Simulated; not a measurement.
Question: Valence configurations of Mt (all share [Rn]). Calculated with a radial shooting solver on a logarithmic mesh with Libxc functionals: scalar-relativistic Kohn-Sham, PBE, spin-polarised, spherical densities, point nucleus; open shells are filled with parallel spins first (spin-orbit coupling, left out, can overturn this in heavy ions). Order these by energy: 5f13.5 6d7 7s2 7p0.5; 5f14 6d8 7s1; 5f14 6d5 7s2 7p2; 5f12 6d9 7s2; 5f14 6d7 7s1 7p1; 5f14 6d6 7s2 7p1; 5f14 6d6 7s1 7p2; 5f14 6d7 7s2; 5f14 6d7 7s1.5 7p0.5; 5f13 6d7 7s2 7p1.

Answer: From the lowest, in eV above it: 5f14 6d7 7s2 0.000; 5f14 6d8 7s1 2.617; 5f14 6d7 7s1.5 7p0.5 3.089; 5f14 6d6 7s2 7p1 4.245; 5f14 6d7 7s1 7p1 6.082; 5f14 6d5 7s2 7p2 9.481; 5f14 6d6 7s1 7p2 10.497; 5f13.5 6d7 7s2 7p0.5 25.255; 5f13 6d7 7s2 7p1 52.580; 5f12 6d9 7s2 98.513. A standard periodic table (an extrapolation for this element) lists [Rn] 5f14 6d7 7s2 as the ground configuration; this level of theory agrees among the configurations tried. The energies are those of spherical high-spin densities, not of single terms.

Cost: 10 timed runs behind this took 0.45 to 0.48 s of wall time each (median 0.46 s), on one thread (processor not recorded).
